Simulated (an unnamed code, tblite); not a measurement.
Forces on Al(OMe2)H3 (C₂H₉AlO) at its PBE0-D4/def2-SVP geometry. The state is a singlet with charge 0.

The xTB rows come from tblite.

GFN1-xTB (tblite), largest force 0.53 eV/Å:

```xyz
13
positions Å, forces eV/Å
Al    0.903   -1.363    0.861    0.152   -0.314    0.127
O     0.049    0.281    0.098    0.157   -0.238    0.152
C    -1.313    0.553    0.389   -0.259    0.158   -0.055
C     0.488    0.756   -1.166   -0.035    0.182   -0.243
H    -1.511    0.165    1.396    0.037    0.056   -0.191
H    -1.971    0.054   -0.342    0.085    0.134    0.168
H    -1.484    1.640    0.367   -0.060   -0.176    0.009
H    -0.074    0.266   -1.978    0.135    0.141    0.123
H     0.348    1.847   -1.219    0.038   -0.165   -0.077
H     1.554    0.514   -1.250   -0.199    0.026    0.014
H     2.436   -0.980    0.586   -0.502   -0.129    0.130
H     0.251   -2.480   -0.094    0.221    0.363    0.324
H     0.323   -1.254    2.353    0.231   -0.037   -0.480
```

GFN2-xTB (tblite), largest force 0.55 eV/Å:

```
Al -0.024 0.116 -0.019
O 0.131 -0.523 0.084
C 0.051 0.075 -0.139
C -0.148 0.048 0.041
H 0.103 0.025 -0.276
H 0.136 0.166 0.224
H -0.016 -0.216 0.016
H 0.179 0.172 0.186
H 0.044 -0.210 -0.037
H -0.288 -0.022 0.064
H -0.330 0.019 0.021
H 0.088 0.279 0.149
H 0.075 0.070 -0.313
```

r2SCAN-D4/def2-TZVP (unnamed code), largest force 0.74 eV/Å:

```
Al -0.075 0.084 -0.075
O 0.448 -0.343 0.474
C -0.697 0.129 0.120
C 0.197 0.230 -0.652
H 0.087 0.089 -0.273
H 0.172 0.112 0.152
H 0.062 -0.250 -0.018
H 0.111 0.106 0.205
H 0.007 -0.256 0.032
H -0.290 0.046 0.053
H -0.077 -0.010 0.011
H 0.029 0.059 0.044
H 0.026 0.003 -0.074
```

Wall time with 13 atoms in the input: r2SCAN-D4/def2-TZVP single point in the unnamed code, 6 s on 4 threads, on Arm Neoverse N1. The hosts were shared with other jobs. The unnamed code was a development build.
